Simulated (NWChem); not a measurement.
BH₂OCl₂F; SMILES of its parts FB(Cl)Cl.O

```xyz
7

B      0.2116     0.0346     0.1839
F      1.0193    -0.0035     1.2687
Cl    -0.6556     1.5834    -0.0780
Cl    -0.7633    -1.4895    -0.0799
O      1.3321    -0.0818    -1.0663
H      1.2100    -0.9752    -1.4310
H      2.2137    -0.0458    -0.6613
```
Atoms are numbered in this order, from 1.

All runs: NWChem. Pople sets run with spherical d functions. Geometry: optimised at PBE0/def2-SVP. GIAO values for the isolated, static molecule; σ is the absolute isotropic shielding, δ = σ(reference) − σ with the isolated reference molecule computed at the same levels (11B: boron trifluoride, 19F: trichlorofluoromethane, 1H: tetramethylsilane, 17O: water).

For level KT2/pcSseg-1:

```
Property     Result
-----------  ------
δ B1 (ppm)      0.4
δ F2 (ppm)   -119.3
σ Cl3 (ppm)   841.6
σ Cl4 (ppm)   823.0
δ O5 (ppm)    118.6
δ H6 (ppm)     4.01
δ H7 (ppm)     3.65
```

### Question
Estimate the same quantities for level B3LYP/6-31G*.

### Answer
The δ B1 (ppm) is 6.0 and the δ F2 (ppm) is -101.2. The σ Cl3 (ppm) is 869.0 and the σ Cl4 (ppm) comes out as 851.0. The δ O5 (ppm) comes out as 92.4 and the δ H6 (ppm) is 3.68. The δ H7 (ppm) is 3.27.
